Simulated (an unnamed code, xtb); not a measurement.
**CH3CuF3P: which of two structures lies lower**

Structure X: a singlet given by its coordinates. Structure Y: a singlet given by its coordinates. Both are isolated molecules in the gas phase, relaxed with PBE0-D4/def2-SVP.

X (Å):

```xyz
9

C     0.1591   -1.8290    1.2433
Cu    0.1151    0.6678   -0.5230
F    -0.2812    2.2571   -3.0092
F     0.9186   -0.9687    0.4429
F     0.0596    3.6092   -0.9761
P    -0.9000    2.3893   -1.4987
H     0.8403   -2.5840    1.6565
H    -0.6093   -2.3010    0.6165
H    -0.3022   -1.2408    2.0478
```

Close contacts (Å): C1–F4 1.40, Cu2–F4 2.06, Cu2–P6 2.22, F3–P6 1.64, F5–P6 1.64, C1–H7 1.10, C1–H8 1.10, C1–H9 1.10.

Y (Å):

```yaml
atoms:
  - { symbol: C, position_ang: [-0.3189, -1.8679, 1.2932] }
  - { symbol: Cu, position_ang: [0.2425, -0.2130, 0.5747] }
  - { symbol: F, position_ang: [0.7509, 1.5704, -0.3448] }
  - { symbol: F, position_ang: [1.2193, 2.1036, -2.6295] }
  - { symbol: F, position_ang: [-0.5268, 3.2590, -1.4569] }
  - { symbol: P, position_ang: [-0.0691, 1.7707, -1.7644] }
  - { symbol: H, position_ang: [0.5520, -2.5137, 1.4946] }
  - { symbol: H, position_ang: [-0.9869, -2.3969, 0.5936] }
  - { symbol: H, position_ang: [-0.8630, -1.7122, 2.2396] }
```

Close contacts (Å): C1–Cu2 1.89, Cu2–F3 2.07, Cu2–P6 3.08, F3–P6 1.65, F4–P6 1.59, F5–P6 1.59, C1–H7 1.10, C1–H8 1.10, C1–H9 1.10.

Q: Which of the two would you expect CCSD(T)/def2-SVP + ΔMP2/def2-TZVPP electronic energies to favour?

A: Structure Y; the calculation gives E(Y) − E(X) = −1.277 eV.

How the difference moves with the method:

```json
{"level": "PBE0-D4/def2-SVP", "geometry": "PBE0-D4/def2-SVP", "E(Y) − E(X) (eV)": "−0.886", "departure from the last row (eV)": "+0.391", "job, with rough time for the two": "optimisation, 2.7 min"}
{"level": "HF/def2-SVP", "geometry": "PBE0-D4/def2-SVP", "E(Y) − E(X) (eV)": "−0.465", "departure from the last row (eV)": "+0.812", "job, with rough time for the two": "part of the CCSD(T) run"}
{"level": "MP2/def2-SVP", "geometry": "PBE0-D4/def2-SVP", "E(Y) − E(X) (eV)": "−1.148", "departure from the last row (eV)": "+0.129", "job, with rough time for the two": "part of the CCSD(T) run"}
{"level": "CCSD(T)/def2-SVP", "geometry": "PBE0-D4/def2-SVP", "E(Y) − E(X) (eV)": "−0.935", "departure from the last row (eV)": "+0.342", "job, with rough time for the two": "single point"}
{"level": "CCSD(T)/def2-SVP + ΔMP2/def2-TZVPP", "geometry": "PBE0-D4/def2-SVP", "E(Y) − E(X) (eV)": "−1.277", "departure from the last row (eV)": "", "job, with rough time for the two": "single point, 3 min"}
```

None of the levels shown reverses the order. The largest departure from CCSD(T)/def2-SVP + ΔMP2/def2-TZVPP is that of HF/def2-SVP, 0.812 eV. A small imaginary or near-zero mode remains, so no thermal terms are given. Levels run at GFN2-xTB geometries aren't shown. The last row adds to CCSD(T) the change of the MP2 difference between the two basis sets, here −0.342 eV, a large step that makes the value less sure.

The T1 diagnostic of structures X and Y is large, so the coupled-cluster value is less sure. The correlated steps freeze 14 core orbitals; the last core shell of Cu is correlated, in a basis made for valence electrons. Programs: unnamed code, xtb 6.7.1; the last row on 2 threads of Arm Neoverse N1 on a shared host.
